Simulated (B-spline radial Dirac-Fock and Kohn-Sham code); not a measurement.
# What relativity does to the binding energies of Th⁶⁺

System: Th⁶⁺, [Xe] 4f14 5d10 6s2 6p4.

Both columns are ΔSCF binding energies of the configuration average from a radial atomic solver: non-relativistic Hartree-Fock with a point nucleus, and Dirac-Fock with a finite nucleus and the Coulomb interaction alone, averaged over the two j levels with weights 2j+1.

| shell | Hartree-Fock (eV) | Dirac-Fock (eV) | shift (eV) | shift (%) |
| --- | --- | --- | --- | --- |
| 1s | 96613.9 | 110399.3 | +13785.33 | +14.27 |
| 2s | 16862.1 | 20646.0 | +3783.85 | +22.44 |
| 2p | 16276.6 | 17573.0 | +1296.33 | +7.96 |
| 3s | 4319.4 | 5286.0 | +966.65 | +22.38 |
| 3p | 4035.3 | 4403.1 | +367.79 | +9.11 |
| 3d | 3510.2 | 3478.6 | -31.62 | -0.90 |
| 4s | 1158.6 | 1415.5 | +256.90 | +22.17 |
| 4p | 1027.6 | 1118.8 | +91.26 | +8.88 |
| 4d | 785.5 | 771.5 | -14.04 | -1.79 |
| 4f | 449.7 | 413.6 | -36.20 | -8.05 |
| 5s | 314.8 | 372.8 | +57.98 | +18.42 |
| 5d | 170.0 | 162.8 | -7.20 | -4.24 |
| 6s | 99.32 | 111.9 | +12.55 | +12.64 |
| 6p | 82.75 | 85.49 | +2.74 | +3.31 |

Relativity binds 1s, 2s, 2p, 3s, 3p, 4s, 4p, 5s, 6s, 6p more strongly, among those listed most of all 2s in relative terms, and 3d, 4d, 4f, 5d more weakly, because the contracted s and p shells screen the nucleus better.

Values without a named source are computed, but for edge energies of neutral atoms, which are taken from tables.
